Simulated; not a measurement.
Reactions of C2H3B (`BC#C`).

Gas-phase electronic energies from the program, PBE0-D4/def2-TZVP geometries. CBS: MP2 limit from def2 TZ/QZ plus the TZ coupled-cluster correction, frozen cores. This one scheme is used for every species, atoms too. DFT in def2-TZVPP. Open shells (•) are unrestricted, without spin–orbit coupling. Spin–orbit coupling would lower the free atoms: a little for B, C. Each species was taken in one conformer, which may not be the lowest. Close contacts that the SMILES don't draw, and that count in the energies: H···B 1.34 Å in `BB[SiH2]O`.

| reaction | HF/CBS(def2) (kJ/mol) | PBE0-D4 (kJ/mol) | ωB97X-V (kJ/mol) |
| --- | --- | --- | --- |
| `BC#C` + `B[SiH2]O` → `BB[SiH2]O` + `C#C` | 117 | 9 | 32 |
| `BC#C` + `CN[SiH2]N` → `BN(C)[SiH2]N` + `C#C` | -71 | -84 | -87 |
| `BC#C` + `C=CC` → `C#CC(=C)C` + BH₃ | 66 | 63 | 62 |
| `BC#C` + `B1N[SiH2]1` → `BN1B[SiH2]1` + `C#C` | -41 | -28 | -34 |
| `BC#C` → B• + 2 C• + 3 H• | 1870 | 2475 | 2447 |
| `BC#C` + `CC(C)C` → `BCC(C)C` + `C#C` | 64 | 60 | 55 |
| `BC#C` + `CSC=N` → `BN=CSC` + `C#C` | -45 | -67 | -61 |
| `BC#C` + `BC(C)F` → `BC(B)(C)F` + `C#C` | 103 | 44 | 51 |
| `BC#C` + `C[SiH2]SS` → `C#CSS[SiH2]C` + BH₃ | 104 | 93 | 93 |

Q: Give the CCSD(T)/CBS values in the same order. (An estimate is asked.)

A: Computed: 19, -90, 63, -35, 2444, 55, -63, 51, 94 kJ/mol.

Largest T1 diagnostic: 0.015, for `BN=CSC`.

Wall times of runs on species here (4 to 16 atoms): PBE0-D4/def2-TZVPP single point (19 runs), 0.4 to 6 s each on 2 to 4 threads, plus one NVIDIA H100 GPU for one of the runs; PBE0-D4/def2-TZVP vibrational analysis (14 runs), 3.5 s to 4.3 min each on 2 to 4 threads. They ran on various AMD EPYC, Arm Neoverse and Intel Xeon processors (where recorded). Some hosts and some GPUs were shared with other jobs. The program was a development build.
